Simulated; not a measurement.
## Nudged elastic band run: FGeH₄

Input file:

```yaml
crystal:
  periodic: [false, false, false]
  atoms:
    - { symbol: Ge, position_ang: [-0.001274, 0.0, -0.341241] }
    - { symbol: F, position_ang: [0.001268, 0.0, 1.400875] }
    - { symbol: H, position_ang: [1.470222, 0.0, -0.769799] }
    - { symbol: H, position_ang: [-0.734186, 1.275986, -0.770802] }
    - { symbol: H, position_ang: [-0.734186, -1.275986, -0.770802] }
    - { symbol: H, position_ang: [-0.000245, 0.0, 4.783168] }
magnetization:
  spin_polarized: true
  initial_magnetization: 1
basis:
  gaussian: { orbitals: def2-TZVP }
hamiltonian:
  xc: pbe0
neb:
  order_check: false
  images: 9
  f_tol: 0.05
  max_iterations: 60
  final_atoms:
    - { symbol: Ge, position_ang: [0.00198305, 0.0, -0.63894934] }
    - { symbol: F, position_ang: [-0.01146716, 0.0, 3.30435805] }
    - { symbol: H, position_ang: [1.46555173, 0.0, -1.11921806] }
    - { symbol: H, position_ang: [-0.72960543, 1.267406, -1.11964449] }
    - { symbol: H, position_ang: [-0.72960543, -1.267406, -1.11964449] }
    - { symbol: H, position_ang: [0.00474224, 0.0, 4.22449733] }
  initial_path:
    images:
      - { positions_ang: [[-0.001274, 0.0, -0.341241], [0.001268, 0.0, 1.400875], [1.470222, 0.0, -0.769799], [-0.734186, 1.275986, -0.770802], [-0.734186, -1.275986, -0.770802], [-0.000245, 0.0, 4.783168]] }
      - { positions_ang: [[-0.00102209, 0.0, -0.27299283], [0.00102088, 0.0, 1.50669997], [1.4684922, 0.0, -0.71908633], [-0.7333542, 1.2737488, -0.71987809], [-0.7333542, -1.2737488, -0.71987809], [-0.00018359, 0.0, 4.45653437]] }
      - { positions_ang: [[-0.00077019, 0.0, -0.20474466], [0.00077377, 0.0, 1.61252494], [1.4667624, 0.0, -0.66837367], [-0.7325224, 1.2715116, -0.66895417], [-0.7325224, -1.2715116, -0.66895417], [-0.00012218, 0.0, 4.12990074]] }
      - { positions_ang: [[-0.00051828, 0.0, -0.1364965], [0.00052665, 0.0, 1.7183499], [1.4650326, 0.0, -0.617661], [-0.7316906, 1.2692744, -0.61803026], [-0.7316906, -1.2692744, -0.61803026], [-6.077e-05, 0.0, 3.8032671]] }
      - { positions_ang: [[-0.00026637, 0.0, -0.06824833], [0.00027953, 0.0, 1.82417487], [1.4633028, 0.0, -0.56694833], [-0.7308588, 1.2670372, -0.56710634], [-0.7308588, -1.2670372, -0.56710634], [6.4e-07, 0.0, 3.47663347]] }
      - { positions_ang: [[-1.446e-05, 0.0, -1.6e-07], [3.242e-05, 0.0, 1.92999984], [1.461573, 0.0, -0.51623566], [-0.730027, 1.2648, -0.51618243], [-0.730027, -1.2648, -0.51618243], [6.205e-05, 0.0, 3.14999984]] }
      - { positions_ang: [[0.00038504, 0.0, -0.12779], [-0.0022675, 0.0, 2.20487148], [1.46236874, 0.0, -0.63683214], [-0.72994269, 1.2653212, -0.63687484], [-0.72994269, -1.2653212, -0.63687484], [0.00099809, 0.0, 3.36489934]] }
      - { positions_ang: [[0.00078454, 0.0, -0.25557983], [-0.00456741, 0.0, 2.47974312], [1.46316449, 0.0, -0.75742862], [-0.72985837, 1.2658424, -0.75756725], [-0.72985837, -1.2658424, -0.75756725], [0.00193413, 0.0, 3.57979884]] }
      - { positions_ang: [[0.00118405, 0.0, -0.38336967], [-0.00686733, 0.0, 2.75461476], [1.46396024, 0.0, -0.8780251], [-0.72977406, 1.2663636, -0.87825967], [-0.72977406, -1.2663636, -0.87825967], [0.00287016, 0.0, 3.79469833]] }
      - { positions_ang: [[0.00158355, 0.0, -0.5111595], [-0.00916725, 0.0, 3.02948641], [1.46475598, 0.0, -0.99862158], [-0.72968974, 1.2668848, -0.99895208], [-0.72968974, -1.2668848, -0.99895208], [0.0038062, 0.0, 4.00959783]] }
      - { positions_ang: [[0.00198305, 0.0, -0.63894934], [-0.01146716, 0.0, 3.30435805], [1.46555173, 0.0, -1.11921806], [-0.72960543, 1.267406, -1.11964449], [-0.72960543, -1.267406, -1.11964449], [0.00474224, 0.0, 4.22449733]] }
```

Launched with:

```bash
$ dft run input.yaml --threads 4 --pin off --max-ram 5120MiB --backend cpu --events-out ev --progress --plain --runs-dir out
```

Output, in part (warnings, iteration lines, the closing report on the highest movable image, with atoms numbered from 0):

```
NEB end point (image 0): max|allowed force component| = 1.584e-2 eV/Å (the criterion of neb.relax_end_points is 1.000e-2)
NEB end point (image 10): max|allowed force component| = 9.612e-4 eV/Å (the criterion of neb.relax_end_points is 1.000e-2)
NEB iter   1: max|band force component| = 5.958e0 eV/Å  barrier→ = 0.9387 eV  barrier← = 1.3912 eV  Δτ_max = 0.1933 Å  (335 SCF iters)
NEB iter   2: max|band force component| = 4.925e0 eV/Å  barrier→ = 1.1525 eV  barrier← = 1.6050 eV  Δτ_max = 0.1927 Å  (299 SCF iters)
NEB iter   3: max|band force component| = 1.259e1 eV/Å  barrier→ = 0.5570 eV  barrier← = 1.0095 eV  Δτ_max = 0.0984 Å  (289 SCF iters)
NEB iter   4: max|band force component| = 2.785e0 eV/Å  barrier→ = 0.4471 eV  barrier← = 0.8996 eV  Δτ_max = 0.0282 Å  (278 SCF iters)
NEB iter   5: max|band force component| = 1.344e0 eV/Å  barrier→ = 0.4581 eV  barrier← = 0.9106 eV  Δτ_max = 0.0149 Å  (254 SCF iters)
NEB iter   6: max|band force component| = 1.610e0 eV/Å  barrier→ = 0.4586 eV  barrier← = 0.9111 eV  CI = image 4  Δτ_max = 0.1928 Å  (221 SCF iters)
NEB iter   7: max|band force component| = 3.330e0 eV/Å  barrier→ = 0.8479 eV  barrier← = 1.3004 eV  CI = image 4  Δτ_max = 0.0964 Å  (269 SCF iters)
NEB iter   8: max|band force component| = 1.588e0 eV/Å  barrier→ = 0.9158 eV  barrier← = 1.3683 eV  CI = image 4  Δτ_max = 0.0963 Å  (277 SCF iters)
NEB iter   9: max|band force component| = 2.373e-1 eV/Å  barrier→ = 0.9076 eV  barrier← = 1.3601 eV  CI = image 4  Δτ_max = 0.0188 Å  (251 SCF iters)
NEB iter  10: max|band force component| = 3.324e-2 eV/Å  barrier→ = 0.9070 eV  barrier← = 1.3595 eV  CI = image 4  Δτ_max = 0.0000 Å  (496 SCF iters)
Total energy: -59288.76094474 eV, -2178.8217773536 hartree
Atom 0 at     0.000593     0.000001    -0.056973 Å, force     0.000073    -0.000000    -0.002055 eV/Å
Atom 1 at     0.001128     0.000001     1.899364 Å, force    -0.000734    -0.000000    -0.020551 eV/Å
Atom 2 at     1.473425    -0.000000    -0.474726 Å, force     0.001393     0.000000    -0.002711 eV/Å
Atom 3 at    -0.736302     1.275487    -0.473788 Å, force    -0.000551     0.002342    -0.002486 eV/Å
Atom 4 at    -0.736302    -1.275486    -0.473784 Å, force    -0.000551    -0.002342    -0.002486 eV/Å
Atom 5 at    -0.000943    -0.000002     3.111307 Å, force     0.000370     0.000000     0.030290 eV/Å
Dipole moment:    -0.000095    -0.000000    -0.314423 e Å
```

The run converged. A vibrational analysis at the climbing image gives one clearly imaginary mode, 1355i cm⁻¹: a first-order saddle point.

Final band (atoms are numbered from 1 in the order of the input):

| image | path coordinate (Å) | energy (kcal/mol) | Ge1–F2 (Å) | F2–H6 (Å) |
| --- | --- | --- | --- | --- |
| 0 | 0.00 | 0.0 | 1.74 | 3.38 |
| 1 | 0.47 | 0.1 | 1.74 | 2.87 |
| 2 | 0.94 | 0.7 | 1.74 | 2.36 |
| 3 | 1.41 | 4.3 | 1.75 | 1.85 |
| 4 | 1.87 | 20.9 | 1.96 | 1.21 |
| 5 | 2.25 | 0.5 | 2.43 | 0.93 |
| 6 | 2.63 | -5.8 | 2.70 | 0.92 |
| 7 | 3.00 | -8.8 | 2.98 | 0.92 |
| 8 | 3.38 | -10.0 | 3.29 | 0.92 |
| 9 | 3.75 | -10.4 | 3.62 | 0.92 |
| 10 | 4.13 | -10.4 | 3.94 | 0.92 |

The run took 93 s on 4 threads of Arm Neoverse V2, with other jobs on the host, peak memory 0.21 GiB.
